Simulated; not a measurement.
Values are calculated unless marked as measured or tabulated.
All-electron atom: Db in [Rn] 5f14 6d3 7p2 (not the ground configuration).

Level of theory: Dirac Kohn-Sham, PBE, spin-unpolarised, spherical densities, point nucleus; open shells are shared between the two j in proportion to 2j + 1 (a radial shooting solver on a logarithmic mesh with Libxc functionals).

Energy parts (eV):
| part | energy |
|---|---|
| total | -1082811.63 |
| kinetic | 1466859.93 |
| electron-nucleus | -2926591.99 |
| Hartree | 393747.28 |
| exchange-correlation | -16826.86 |

Orbitals (lengths in bohr, moments of r in powers of bohr; <r^-3> diverges for s and p1/2):
orbital      occ.  eigenvalue (eV)       <r^4>  <r^-3>      <r>
1s1/2           2        -161818.2   9.201e-08       -  0.01100
2s1/2           2        -31884.53  0.00001157       -  0.04529
2p1/2           2        -30836.06   6.329e-06       -  0.03589
2p3/2           4        -23242.51  0.00001576   57760  0.04810
3s1/2           2        -8376.062   0.0004138       -   0.1191
3p1/2           2        -7906.980   0.0003427       -   0.1111
3p3/2           4        -6097.422   0.0006628   15210   0.1328
3d3/2           4        -5409.924   0.0004049    2742   0.1136
3d5/2           6        -5078.137   0.0004824    1928   0.1197
4s1/2           2        -2298.627    0.007923       -   0.2564
4p1/2           2        -2080.912    0.007826       -   0.2530
4p3/2           4        -1579.021     0.01391    4314   0.2937
4d3/2           4        -1251.440     0.01356   750.9   0.2862
4d5/2           6        -1165.571     0.01569   510.8   0.2974
4f5/2           6        -734.1686     0.01374   135.5   0.2782
4f7/2           8        -709.6484     0.01471   124.3   0.2835
5s1/2           2        -553.3202      0.1229       -   0.5151
5p1/2           2        -461.3703      0.1394       -   0.5283
5p3/2           4        -325.7658      0.2509    1157   0.6120
5d3/2           4        -195.2254      0.3639   176.3   0.6599
5d5/2           6        -175.5456      0.4291   117.2   0.6872
6s1/2           2         -87.1133       2.717       -    1.111
6p1/2           2         -58.1598       4.130       -    1.220
6p3/2           4         -35.4058       9.331   177.9    1.486
5f5/2           6         -28.2703       1.701   19.29   0.8883
5f7/2           8         -24.9402       1.960   17.16   0.9149
6d3/2         1.2          -6.4340       70.35   12.20    2.264
6d5/2         1.8          -5.1567       102.0   7.251    2.463
7p1/2    0.666667          -3.8963       481.8       -    3.868
7p3/2     1.33333          -2.3293        1226   11.79    4.882

The highest occupied level is 7p3/2 at -2.329 eV. The density falls to 0.001 e/bohr^3 at r = 5.44 bohr. Summed over all electrons, <r^2> = 109.2 bohr^2, which gives a Langevin (diamagnetic) susceptibility term of -86.5 x 10^-6 cm^3/mol.

Run on one thread of a shared host, so times are rough (Arm Neoverse V2): 0.24 s of CPU time, 0.24 s wall, 15 iterations on 2728 mesh points.
